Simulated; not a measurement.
Values are calculated unless marked as measured or tabulated.
Sm53+, 9 electrons, occupied as [He] 2s2 2p5 (the NIST ground configuration).

Level of theory: Dirac Kohn-Sham, exchange-only PBE, spin-unpolarised, spherical densities, finite nucleus; open shells fill j = l - 1/2 first; Fermi nuclear charge, rms radius 5.0819 fm (a radial shooting solver on a logarithmic mesh with Libxc functionals).

Energy parts (Ry):
| part | energy |
|---|---|
| total | -14244.4124 |
| kinetic | 15793.9444 |
| electron-nucleus | -30935.2448 |
| Hartree | 1096.9427 |
| exchange | -200.0547 |

Orbitals (lengths in bohr, moments of r in powers of bohr; r(max) is where P^2 peaks; r(90%) holds 90 % of the orbital's charge):
orbital  occ.  eigenvalue (Ry)   r(max)  r(90%)      <r>
1s1/2       2        -3747.130  0.01448  0.0410  0.02271
2s1/2       2        -852.1818  0.08124   0.146  0.09421
2p1/2       2        -829.5026  0.06135   0.129  0.07854
2p3/2       3        -782.6010  0.06678   0.137  0.08476

The highest occupied level is 2p3/2 at -10647.8 eV. Summed over all electrons, <r^2> = 0.06365 bohr^2, which gives a Langevin (diamagnetic) susceptibility term of -0.0504 x 10^-6 cm^3/mol.

Time and hardware: the calculation behind this took 0.02 s (wall time) on one thread (processor not recorded).
